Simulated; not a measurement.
A set of 12 reactions (atomization), with CCSD(T)/CBS values in kJ/mol:

```csv
reaction,ΔE
`[Br][InH]`• → Br• + H• + In•,503.4
`O=C=[N][Al]([Cl])[Cl]` → Al• + C• + 2 Cl• + N• + O•,2645.6
`BrCCBr` → 2 Br• + 2 C• + 4 H•,2724.4
`C[SiH2]C[SiH2]F` → 2 C• + F• + 9 H• + 2 Si•,5045.8
`C=CCC#CC` → 6 C• + 8 H•,6031.7
`C[O][Ge]([F])([Cl])[SeH]` → C• + Cl• + F• + Ge• + 4 H• + O• + Se•,3457.3
`NC1O[SiH2][Se]1` → C• + 5 H• + N• + O• + Se• + Si•,3549.0
`[CH2]1[InH][SnH2]1` → C• + 5 H• + In• + Sn•,2044.3
`[SiH3]N([SiH2]Cl)[SiH2]Cl` → 2 Cl• + 7 H• + N• + 3 Si•,4202.8
`C[SiH]([SiH3])[AsH2]` → As• + C• + 9 H• + 2 Si•,3999.7
`CB(N)CCl` → B• + 2 C• + Cl• + 7 H• + N•,4548.4
`OC(F)=[Se]` → C• + F• + H• + O• + Se•,1835.6
```

Calculated with an electronic-structure code (gas phase, PBE0-D4/def2-TZVP geometries, no zero-point term in ΔE). CCSD(T)/CBS adds triple-zeta CCSD(T) − MP2 to the extrapolated MP2 energy (def2 sets, frozen cores). This one scheme is used for every species, atoms too. Functionals use def2-TZVPP. B3LYP here is the variant with VWN-RPA as its local correlation; programs differ in this. No spin–orbit coupling; open shells (•) take unrestricted orbitals. Spin–orbit coupling would lower the free atoms: a little for Al, B, C, Cl, F, O, Si; clearly for Br, Ge, Se; strongly for In, Sn. Elements past krypton have def2 core potentials. Bonds to As, Br, Ge, In, Se, Sn are less sure, by a few kJ/mol each and by 10 to 20 or more in all where they break to atoms, as the def2 sets lack core-valence functions. Scalar relativity is left out up to krypton. One conformer a species, not always the lowest.

Problem. Give the mean, mean absolute and largest difference (level minus CCSD(T)/CBS, kJ/mol) for: PBE0-D4, B3LYP-D4, ωB97X-V, PBE, PBE0, HF/def2-TZVPP, MP2/def2-TZVPP, SCS-MP2/def2-TZVPP, CCSD/def2-TZVPP, CCSD(T)/def2-TZVPP, HF/def2-QZVPP, MP2/def2-QZVPP, HF/CBS(def2), MP2/CBS(def2). (Best estimate.)

Solution. Computed: 
```
             level    mean  mean absolute  largest
           PBE0-D4    -3.5           32.4     77.8
          B3LYP-D4   -14.5           24.2    -53.9
           ωB97X-V     8.6           14.3     38.4
               PBE    31.3           66.4    158.7
              PBE0   -23.2           39.7   -101.1
     HF/def2-TZVPP  -943.3          943.3  -1513.9
    MP2/def2-TZVPP   -39.9           54.0   -139.9
SCS-MP2/def2-TZVPP   -59.3           59.3    -96.8
   CCSD/def2-TZVPP  -150.1          150.1   -226.1
CCSD(T)/def2-TZVPP   -94.4           94.4   -134.9
     HF/def2-QZVPP  -938.7          938.7  -1509.1
    MP2/def2-QZVPP    15.9           44.6    119.6
      HF/CBS(def2)  -938.0          938.0  -1508.3
     MP2/CBS(def2)    54.5           67.0    159.2
```

The largest T1 diagnostic in the set is 0.018, for Al• (customary mark 0.045).

CCSD(T)/CBS is a level of theory with its own doubt, and the functionals carry their triple-zeta basis error, so these figures describe this set and don't rank the functionals.

Wall-clock times of runs on species here (3 to 14 atoms): PBE0-D4/def2-TZVPP single point (12 runs), 1.8 to 4.9 s each on 2 to 4 threads, plus one NVIDIA H100 GPU for 2 of the runs; B3LYP-D4/def2-TZVPP single point (12 runs), 2.6 to 8 s each on 2 to 4 threads, plus one NVIDIA H100 GPU for 2 of the runs; wB97X-V/def2-TZVPP single point (12 runs), 4 to 15 s each on 2 to 4 threads, plus one NVIDIA H100 GPU for 2 of the runs; PBE0-D4/def2-TZVP relaxation (12 runs), 13 s to 2.1 min each on 2 to 4 threads, plus one NVIDIA H100 GPU for 3 of the runs; CCSD(T)/def2-TZVPP single point (12 runs), 9 s to 19 min each on 2 to 4 threads, plus one NVIDIA H100 GPU for 3 of the runs; PBE0-D4/def2-TZVP vibrational analysis (4 runs), 27 s to 3.4 min each on 2 to 4 threads. They ran on various AMD EPYC, Arm Neoverse and Intel Xeon processors (where recorded). Some hosts and some GPUs were shared, so the times are rough. The program was a development build.
